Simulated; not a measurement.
## A family of molecules: the dipole moment

One atom is swapped for its congeners: C2H5BCl2 (ethyldichloroborane) `CCB(Cl)Cl`; C2H5AlCl2 (ethylaluminum dichloride) `C[CH2][Al]([Cl])[Cl]`; C2H5Cl2In `C[CH2][In]([Cl])[Cl]`. The Ga member is missing. All are singlets with charge 0.

Shapes, held fixed at every level: PBE0-D4/def2-TZVP. Programs: an electronic-structure code. Values in D.

```csv
level,C2H5BCl2,C2H5AlCl2,C2H5Cl2In
PBE-D4/def2-TZVPP,1.40,2.10,4.03
r2SCAN-D4/def2-TZVPP,1.50,2.11,4.15
B3LYP-D4/def2-TZVPP,1.45,2.11,4.09
wB97M-V/def2-TZVPP,1.45,2.09,3.98
```

At wB97M-V/def2-TZVPP the dipole moment rises at every step, from 1.45 to 3.98 D. Every level shows the same order. For atoms past krypton def2 sets carry core potentials with scalar relativity.

Run times: 12 timed runs behind this took 2.5 to 33 s of wall time each (median 7.3 s), on 2 to 4 threads of various AMD EPYC, Arm Neoverse and Intel Xeon processors. Shared hosts; development build.
